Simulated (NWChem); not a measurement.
|  | SMILES | formula | geometry optimised at |
|---|---|---|---|
| A | FC1(F)CCO1 | C3H4F2O | B3LYP/6-31G* (spherical d) |
| B | COC=C(F)F | C3H4F2O | B3LYP/6-31G* (spherical d) |
| C | O[Se]CC | C2H6OSe | B3LYP/6-31G* (spherical d) |
| D | C(/F)=C(/F)OC | C3H4F2O | B3LYP/6-31G* (spherical d) |

Question: Rank by dipole moment, lowest first, as NWChem gives it at BLYP/def2-TZVP. Flexible species stand in one conformer each, which need not be the lowest.

Answer: C (2.04 D), B (2.33 D), D (2.60 D), A (3.27 D)
